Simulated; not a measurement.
Consider the redistribution: `[CH3][SnH2][NH][SiH3]` + `COC[SiH2]F` → `[CH3][SnH2][SiH2]F` + `COCN[SiH3]`.

Gas-phase electronic energies from the program, PBE0-D4/def2-TZVP geometries. CCSD(T)/CBS is the MP2 limit (def2-TZVPP, def2-QZVPP) plus CCSD(T) − MP2 in def2-TZVPP, frozen cores. Functionals use def2-TZVPP. Elements past krypton have def2 core potentials. For Sn outer-core shells are correlated without core-valence functions, which leaves a few kJ/mol of doubt a bond. One conformer a species, not always the lowest.

```
             level  ΔE (kJ/mol)
            PBE-D4          1.7
     HF/def2-TZVPP         18.9
SCS-MP2/def2-TZVPP         24.0
     HF/def2-QZVPP         20.8
```

**Question.** What does CCSD(T)/CBS give? (Estimate.)

**Answer.** Computed: +21.0 kJ/mol. The listed levels differ from it by -19.3, -2.1, 3.0, -0.2 kJ/mol.

Largest T1 diagnostic among the species: 0.012.

CCSD(T)/CBS has its own doubt, a few kJ/mol and more with outer-core shells, so smaller differences from it don't rank the levels.

Wall times of runs on species here (11 to 14 atoms): PBE-D4/def2-TZVPP single point (4 runs), 1.1 to 3.2 s each; CCSD(T)/def2-TZVPP single point (4 runs), 79 s to 5.6 min each. They ran on 4 threads of various AMD EPYC, Arm Neoverse and Intel Xeon processors. The hosts were shared with other jobs. The program was a development build.
